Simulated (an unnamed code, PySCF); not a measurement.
Reaction R1 → P1, each structure at its B3LYP-D3(BJ)/def2-TZVP stationary point, reached from a drawn start; harmonic modes at that level show minima.
R1, ClGe2H7O (SMILES Cl.[GeH3][O][GeH3]) (charge 0, multiplicity 1):
```xyz
11

O      0.0827    -0.1992    -0.1233
Ge    -1.6331    -0.2621     0.4193
H     -2.1443    -1.6238    -0.0572
H     -2.3812     0.9110    -0.2377
H     -1.6506    -0.1299     1.9522
Ge     1.2699     1.1341     0.1114
H      0.7062     2.3954    -0.5660
H      2.5548     0.6357    -0.5544
H      1.4389     1.3574     1.6245
H      0.6575    -1.5791    -0.9622
Cl     1.0994    -2.6396    -1.6064
```
P1, ClGe2H7O (SMILES [Cl][GeH3].[OH][GeH3]) (charge 0, multiplicity 1):
```xyz
11

Ge    -1.06596    -1.62908     1.03464
H     -1.50116    -3.05150     1.41169
H     -1.13450    -1.39611    -0.47514
H     -1.79976    -0.56472     1.84893
Cl     1.05170    -1.51668     1.59761
Ge     0.78191     1.45412    -1.33541
H     -0.25099     2.29993    -2.08884
H      0.87720     0.03191    -1.92228
H      2.17076     2.12100    -1.33489
O      0.14165     1.37378     0.34019
H      0.72913     0.87744     0.92360
```

```csv
level,reaction energy (eV),"minus MP2/CBS(def2-TZVPPD, def2-QZVPPD) + ΔCCSD(T)/def2-TZVPPD"
PBE-D3(BJ)/def2-TZVPPD,-0.320,-0.038
PBE-D4/def2-TZVPPD,-0.313,-0.031
BLYP-D3(BJ)/def2-TZVPPD,-0.281,0.002
revPBE-D4/def2-TZVPPD,-0.326,-0.043
r2SCAN-D4/def2-TZVPPD,-0.304,-0.022
B97M-V/def2-TZVPPD,-0.329,-0.047
BHLYP/def2-TZVPPD,-0.315,-0.033
CAM-B3LYP-D3(BJ)/def2-TZVPPD,-0.257,0.026
MP2/def2-SVPD,-0.144,0.138
"MP2/CBS(def2-TZVPPD, def2-QZVPPD)",-0.255,0.028
SCS-MP2/def2-QZVPPD,-0.246,0.037
CCSD(T)/def2-SVPD,-0.167,0.116
CCSD(T)/def2-TZVPPD,-0.243,0.039
"MP2/CBS(def2-TZVPPD, def2-QZVPPD) + ΔCCSD(T)/def2-TZVPPD",-0.283,0.000
```

 The comparison column counts from a level with limits of its own.

P less R. No zero-point or thermal terms; no spin–orbit coupling. One arrangement of each flexible species, with no search for the lowest. No counterpoise correction.

Correlated levels freeze the cores. In cc and def2 sets filled d and f shells under p-block atoms count as core. CBS(a, b) extrapolates the correlation energy as X⁻³ and adds the Hartree–Fock energy of set b.

Codes used: the unnamed code with Gaussian orbitals; PySCF for the D3/D4 terms. Each number belongs to the level named beside it.
